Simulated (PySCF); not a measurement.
## Spinor energies of Mt⁸⁰⁺ (meitnerium, charge +80)

Start: [Ar] 3d10 4s1; 4s1/2 filled at m_j = +1/2. Calculated with PySCF 2.14 in an uncontracted even-tempered set (15 s from 19 bohr⁻², ratio 2.8; 14 p from 24 bohr⁻², ratio 2.8; 8 d from 43 bohr⁻², ratio 2.8; 4 f from 92 bohr⁻², ratio 3): generalised Hartree-Fock with the X2C-1e Hamiltonian and a Gaussian nucleus; one run each with spin-orbit coupling (SO) switched off, then screened by Boettger's factors.

```json
{"spinor shell": "1s1/2", "electrons": "2", "ε, spin-free (eV)": "-184749.2", "ε, screened SO (eV)": "-184510.7", "weight of nominal j (screened SO)": "1.000", "rms radius, screened SO (bohr)": "0.0114"}
{"spinor shell": "2s1/2", "electrons": "2", "ε, spin-free (eV)": "-41989.4", "ε, screened SO (eV)": "-41916.8", "weight of nominal j (screened SO)": "1.000", "rms radius, screened SO (bohr)": "0.0466"}
{"spinor shell": "2p1/2", "electrons": "2", "ε, spin-free (eV)": "-33709.5", "ε, screened SO (eV)": "-40887.5", "weight of nominal j (screened SO)": "1.000", "rms radius, screened SO (bohr)": "0.0382"}
{"spinor shell": "3s1/2", "electrons": "2", "ε, spin-free (eV)": "-15251.9", "ε, screened SO (eV)": "-15231.9", "weight of nominal j (screened SO)": "1.000", "rms radius, screened SO (bohr)": "0.119"}
{"spinor shell": "3p1/2", "electrons": "2", "ε, spin-free (eV)": "-12977.0", "ε, screened SO (eV)": "-14776.3", "weight of nominal j (screened SO)": "1.000", "rms radius, screened SO (bohr)": "0.112"}
{"spinor shell": "3p3/2", "electrons": "4", "ε, spin-free (eV)": "-12977.0", "ε, screened SO (eV)": "-12418.1", "weight of nominal j (screened SO)": "1.000", "rms radius, screened SO (bohr)": "0.133"}
{"spinor shell": "3d3/2", "electrons": "4", "ε, spin-free (eV)": "-11514.1", "ε, screened SO (eV)": "-11769.9", "weight of nominal j (screened SO)": "1.000", "rms radius, screened SO (bohr)": "0.114"}
{"spinor shell": "3d5/2", "electrons": "6", "ε, spin-free (eV)": "-11514.1", "ε, screened SO (eV)": "-11341.9", "weight of nominal j (screened SO)": "1.000", "rms radius, screened SO (bohr)": "0.119"}
{"spinor shell": "4s1/2", "electrons": "1", "ε, spin-free (eV)": "-7508.6", "ε, screened SO (eV)": "-7503.9", "weight of nominal j (screened SO)": "1.000", "rms radius, screened SO (bohr)": "0.245"}
```

Where does 2p3/2 lie, and what is the 2p spin-orbit splitting (screened SO)?

At -31571.5 eV, 9316.1 eV above 2p1/2.

```tsv
quantity	spin-free	screened SO
E (hartree)	-36969.72867	-37250.87173
M_J	1/2	1/2
⟨J²⟩	0.750	0.750
⟨L²⟩	0.000	0.404
⟨S²⟩	0.750	1.154
```

Each row is a mean over spinors that exchange with the open shell spreads, by up to 13.576 eV (1s1/2).

Breit and QED terms are absent; they matter most for the inner s and p1/2 levels.

Densities and radii are taken from the X2C orbitals without a picture-change correction, which distorts them close to the nucleus.

Without spin-orbit coupling the j labels of p, d and f shells carry no meaning; the spin-free column gives the mean over the occupied spinors of each nl shell.
